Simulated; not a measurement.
Input:

Input:
```yaml
crystal:
  periodic: [false, false, false]
  atoms:
    - {symbol: C, position_ang: [0.02803258, -0.36087349, -1.19250883]}
    - {symbol: C, position_ang: [-1.18393448, -0.42250107, -0.34181867]}
    - {symbol: Cl, position_ang: [-1.94988616, 1.04172154, 0.11918205]}
    - {symbol: C, position_ang: [1.26030809, 0.22910687, -0.50696954]}
    - {symbol: Cl, position_ang: [1.80783776, -0.79414765, 0.87543571]}
    - {symbol: H, position_ang: [0.26158313, -1.36809943, -1.54394359]}
    - {symbol: H, position_ang: [-0.16879428, 0.25968758, -2.07500207]}
    - {symbol: H, position_ang: [-1.45163473, -1.28071533, 0.25334507]}
    - {symbol: H, position_ang: [2.09822943, 0.29217300, -1.19698603]}
    - {symbol: H, position_ang: [1.04900194, 1.21380418, -0.09813327]}
basis:
  gaussian:
    orbitals: def2-TZVPD
hamiltonian:
  xc: {name: B2GP-PLYP}
magnetization: {spin_polarized: true, initial_magnetization: 1}
correlation: {electrons: outside_noble_gas}
```

**Question.** What final total energy does it print?

**Answer.** -1037.25326 Eh (B2GP-PLYP/def2-TZVPD). The basis has 248 functions.

It need not be the lowest isomer of its formula.
